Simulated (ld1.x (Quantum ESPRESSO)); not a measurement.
# Plane-wave convergence, TM potential for uranium

U (Z = 92), norm-conserving Troullier–Martins (Kleinman–Bylander form), made with ld1.x (Quantum ESPRESSO) 7.5 (PBE, scalar-relativistic). Core [Xe] 4f14 5d10, reference 5f2 6s2 6p6 6d2 7s2 7p0. Waves: 6p (bound): rc 1.95 bohr; 6d (bound): rc 3.60 bohr; 5f (bound): rc 1.55 bohr; 6s (bound): rc 1.50 bohr. Local part: the s channel. Core correction: none.

Occupied shells without a wave of their own: 7s. They enter only through the test configuration that unscreens the potential.

The pseudo-atom Hamiltonian at the reference potential is diagonalised in spherical Bessel functions j_l(qr) that vanish at 20 bohr, with q² up to the cutoff. All-electron valence levels (Ry): 6p -1.8597, 7p -0.0897, 6d -0.2280, 5f -0.4662, 6s -3.7212, 7s -0.3374.

Problem. How do the lowest levels (Ry) of each channel move with the cutoff, and are there ghosts?

Solution.

| cutoff (Ry) | p #1 | p #2 | p #3 | d #1 | f #1 | s #1 | s #2 | s #3 | Σ f·Δε (mRy) |
| --- | --- | --- | --- | --- | --- | --- | --- | --- | --- |
| 8 | -1.7577 | -0.0830 | 0.0523 | -0.2217 | 0.0968 | -3.0916 | -0.2482 | 0.0120 | 3200.3 |
| 18 | -1.8352 | -0.0883 | 0.0506 | -0.2280 | 0.0966 | -3.6574 | -0.3315 | -0.0001 | 1423.7 |
| 35 | -1.8568 | -0.0908 | 0.0498 | -0.2280 | 0.0955 | -3.6883 | -0.3383 | -0.0011 | 1216.4 |
| 55 | -1.8596 | -0.0909 | 0.0498 | -0.2280 | -0.1905 | -3.7191 | -0.3429 | -0.0016 | 557.4 |
| 90 | -1.8597 | -0.0909 | 0.0498 | -0.2280 | -0.4576 | -3.7207 | -0.3432 | -0.0017 | 18.4 |
| 140 | -1.8597 | -0.0909 | 0.0498 | -0.2280 | -0.4661 | -3.7212 | -0.3432 | -0.0017 | 0.2 |
| 400 | -1.8597 | -0.0909 | 0.0498 | -0.2280 | -0.4662 | -3.7212 | -0.3433 | -0.0017 | 0.0 |

Result: no extra level below or beside the all-electron valence levels (p, d, f, s tested); 10 mRy is reached at 100 Ry and 1 mRy at 110 Ry.

Its largest configuration-test error is -452 meV.

Time and hardware: the run behind this took 4 s of wall time on one thread (processor not recorded).
